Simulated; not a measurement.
Program: an electronic-structure code.

The input (input.yaml):

```yaml
crystal:
  periodic: [false, false, false]
  atoms:
    - { symbol: B, position_ang: [-1.322235, 1.64309, 0.331352] }
    - { symbol: C, position_ang: [-0.570088, 0.34405, 0.764873] }
    - { symbol: "N", position_ang: [0.257152, -0.36538, -0.238319] }
    - { symbol: B, position_ang: [-0.060835, -0.403397, -1.606846] }
    - { symbol: C, position_ang: [1.379525, -1.12732, 0.34397] }
    - { symbol: H, position_ang: [-2.192143, 2.066911, 1.053091] }
    - { symbol: H, position_ang: [-0.987843, 2.286286, -0.627794] }
    - { symbol: H, position_ang: [-1.228628, -0.37696, 1.294658] }
    - { symbol: H, position_ang: [0.094753, 0.737732, 1.579992] }
    - { symbol: H, position_ang: [0.639681, -1.040382, -2.352915] }
    - { symbol: H, position_ang: [-1.0367, 0.183864, -2.002141] }
    - { symbol: H, position_ang: [1.012106, -1.873364, 1.074637] }
    - { symbol: H, position_ang: [2.08177, -0.453077, 0.870342] }
    - { symbol: H, position_ang: [1.920487, -1.651252, -0.456002] }
basis:
  gaussian: { orbitals: "6-31G" }
hamiltonian:
  xc: pbe
neb:
  order_check: false
  images: 7
  f_tol: 0.03
  max_iterations: 8
  optimiser: fire
  climbing: immediate
  final_atoms:
    - { symbol: B, position_ang: [-1.31767408, 1.64321744, 0.33012478] }
    - { symbol: C, position_ang: [-0.57326355, 0.34022061, 0.76662348] }
    - { symbol: "N", position_ang: [0.25577668, -0.36713087, -0.23651931] }
    - { symbol: B, position_ang: [-0.06644091, -0.40483798, -1.60383496] }
    - { symbol: C, position_ang: [1.38319231, -1.12352714, 0.34257287] }
    - { symbol: H, position_ang: [-2.19756874, 2.0655961, 1.04047507] }
    - { symbol: H, position_ang: [-0.96568266, 2.28998167, -0.62031376] }
    - { symbol: H, position_ang: [-1.23752522, -0.38076051, 1.28929169] }
    - { symbol: H, position_ang: [0.08918202, 0.72807394, 1.58625718] }
    - { symbol: H, position_ang: [-1.04786018, 0.17766285, -1.99350724] }
    - { symbol: H, position_ang: [0.6345919, -1.03584011, -2.35447815] }
    - { symbol: H, position_ang: [1.02210497, -1.8698906, 1.07603456] }
    - { symbol: H, position_ang: [2.08492375, -0.44546189, 0.86483218] }
    - { symbol: H, position_ang: [1.92324571, -1.6465025, -0.45866038] }
  initial_path:
    images:
      - { positions_ang: [[-1.322235, 1.64309, 0.331352], [-0.570088, 0.34405, 0.764873], [0.257152, -0.36538, -0.238319], [-0.060835, -0.403397, -1.606846], [1.379525, -1.12732, 0.34397], [-2.192143, 2.066911, 1.053091], [-0.987843, 2.286286, -0.627794], [-1.228628, -0.37696, 1.294658], [0.094753, 0.737732, 1.579992], [0.639681, -1.040382, -2.352915], [-1.0367, 0.183864, -2.002141], [1.012106, -1.873364, 1.074637], [2.08177, -0.453077, 0.870342], [1.920487, -1.651252, -0.456002]] }
      - { positions_ang: [[-1.28627046, 1.65960685, 0.34700676], [-0.56140562, 0.34747894, 0.76131913], [0.30338574, -0.27774124, -0.24724508], [-0.07612295, -0.45333821, -1.58457796], [1.38930334, -1.09612179, 0.32772332], [-2.1565217, 2.10533399, 1.06588218], [-0.96726151, 2.29925064, -0.61996204], [-1.23902556, -0.38509383, 1.18837177], [0.0601697, 0.68716321, 1.63063161], [0.59796191, -1.10164312, -2.31793704], [-1.08342805, 0.09337243, -1.97950349], [0.98628019, -1.87973874, 0.9740158], [2.04174203, -0.47051464, 0.936293], [1.97819493, -1.55721348, -0.45311996]] }
      - { positions_ang: [[-1.25030593, 1.67612369, 0.36266152], [-0.55272325, 0.35090789, 0.75776527], [0.34961948, -0.19010248, -0.25617116], [-0.09141089, -0.50327942, -1.56230992], [1.39908167, -1.06492358, 0.31147663], [-2.1209004, 2.14375699, 1.07867335], [-0.94668001, 2.31221528, -0.61213007], [-1.24942311, -0.39322766, 1.08208554], [0.02558641, 0.63659441, 1.68127123], [0.55624282, -1.16290424, -2.28295909], [-1.13015609, 0.00288087, -1.95686598], [0.96045439, -1.88611349, 0.87339461], [2.00171406, -0.48795228, 1.002244], [2.03590285, -1.46317497, -0.45023793]] }
      - { positions_ang: [[-1.21434139, 1.69264054, 0.37831628], [-0.54404087, 0.35433683, 0.7542114], [0.39585322, -0.10246373, -0.26509725], [-0.10669884, -0.55322063, -1.54004187], [1.40886001, -1.03372537, 0.29522995], [-2.0852791, 2.18217998, 1.09146453], [-0.92609852, 2.32517992, -0.60429811], [-1.25982067, -0.40136149, 0.97579931], [-0.00899689, 0.58602562, 1.73191084], [0.51452373, -1.22416536, -2.24798113], [-1.17688414, -0.0876107, -1.93422847], [0.93462858, -1.89248823, 0.77277341], [1.9616861, -0.50538993, 1.068195], [2.09361078, -1.36913645, -0.44735589]] }
      - { positions_ang: [[-1.17837685, 1.70915739, 0.39397104], [-0.5353585, 0.35776578, 0.75065753], [0.44208696, -0.01482497, -0.27402333], [-0.12198678, -0.60316184, -1.51777383], [1.41863834, -1.00252716, 0.27898326], [-2.0496578, 2.22060297, 1.1042557], [-0.90551702, 2.33814456, -0.59646614], [-1.27021823, -0.40949532, 0.86951308], [-0.04358019, 0.53545682, 1.78255045], [0.47280464, -1.28542649, -2.21300317], [-1.22361218, -0.17810227, -1.91159096], [0.90880278, -1.89886297, 0.67215221], [1.92165813, -0.52282757, 1.134146], [2.15131871, -1.27509793, -0.44447385]] }
      - { positions_ang: [[-1.21320116, 1.6926724, 0.37800948], [-0.54483476, 0.35337948, 0.75464902], [0.39550939, -0.10290144, -0.26464732], [-0.10810031, -0.55358087, -1.53928911], [1.40977683, -1.03277716, 0.29488066], [-2.08663553, 2.18185125, 1.08831055], [-0.92055843, 2.32610384, -0.60242805], [-1.26204498, -0.40231162, 0.97445773], [-0.01038964, 0.5836111, 1.73347713], [0.09263843, -0.91965415, -2.15812919], [-0.75906116, -0.39253673, -2.02231276], [0.93712833, -1.89161988, 0.7731228], [1.96247453, -0.50348615, 1.06681755], [2.09430046, -1.36794908, -0.44802048]] }
      - { positions_ang: [[-1.24802547, 1.67618741, 0.36204791], [-0.55431102, 0.34899319, 0.7586405], [0.34893182, -0.19097792, -0.25527132], [-0.09421385, -0.50399991, -1.5608044], [1.40091533, -1.06302715, 0.31077806], [-2.12361327, 2.14309953, 1.07236539], [-0.93559984, 2.31406311, -0.60838995], [-1.25387172, -0.39512791, 1.07940239], [0.02280092, 0.63176538, 1.68440382], [-0.28752777, -0.55388182, -2.10325521], [-0.29451014, -0.60697119, -2.13303455], [0.96545387, -1.88437679, 0.87409338], [2.00329094, -0.48414473, 0.99948909], [2.03728221, -1.46080022, -0.45156712]] }
      - { positions_ang: [[-1.28284978, 1.65970243, 0.34608635], [-0.56378729, 0.3446069, 0.76263199], [0.30235425, -0.2790544, -0.24589531], [-0.08032738, -0.45441894, -1.58231968], [1.39205382, -1.09327714, 0.32667547], [-2.16059101, 2.10434782, 1.05642023], [-0.95064125, 2.30202239, -0.61435186], [-1.24569847, -0.38794421, 1.18434704], [0.05599147, 0.67991966, 1.6353305], [-0.66769398, -0.18810948, -2.04838123], [0.17004088, -0.82140565, -2.24375635], [0.99377942, -1.87713369, 0.97506397], [2.04410735, -0.46480331, 0.93216063], [1.98026396, -1.55365136, -0.45511375]] }
      - { positions_ang: [[-1.31767408, 1.64321744, 0.33012478], [-0.57326355, 0.34022061, 0.76662348], [0.25577668, -0.36713087, -0.23651931], [-0.06644091, -0.40483798, -1.60383496], [1.38319231, -1.12352714, 0.34257287], [-2.19756874, 2.0655961, 1.04047507], [-0.96568266, 2.28998167, -0.62031376], [-1.23752522, -0.38076051, 1.28929169], [0.08918202, 0.72807394, 1.58625718], [-1.04786018, 0.17766285, -1.99350724], [0.6345919, -1.03584011, -2.35447815], [1.02210497, -1.8698906, 1.07603456], [2.08492375, -0.44546189, 0.86483218], [1.92324571, -1.6465025, -0.45866038]] }
  n_images: 5
```

Command:

```bash
$ dft run input.yaml --threads 1 --pin off --max-ram 2048MiB --backend cpu --events-out ev --progress --plain --runs-dir out
```

What happens when this is run?

The program refused the input.

```
Error: YAML parse error: error: line 55 column 3: unknown field `n_images`, expected one of images, spring, climbing, order_check, relax_end_points, f_tol, exx_force_gate, max_iterations, max_displacement, density_extrapolation, optimiser, initial_path, freeze_fraction, magnetization_jump, magnetization_bend, levels_near_fermi, parallel_images, constraints, final_atoms
  --> <input>:55:3
   |
53 |       - { positions_ang: [[-1.28284978, 1.65970243, 0.34608635], [-…
54 |       - { positions_ang: [[-1.31767408, 1.64321744, 0.33012478], [-…
55 |   n_images: 5
   |   ^ unknown field `n_images`, expected one of images, spring, climbing, order_check, relax_end_points, f_tol, exx_force_gate, max_iterations, max_displacement, density_extrapolation, optimiser, initial_path, freeze_fraction, magnetization_jump, magnetization_bend, levels_near_fermi, parallel_images, constraints, final_atoms
```

Cost: the PBE/6-31G path search behind this (14 atoms in its input) lasted 0.02 s of wall time on one thread of Intel Xeon Platinum 8259CL (Skylake/Cascade Lake). The host was shared, and the program was a development build.
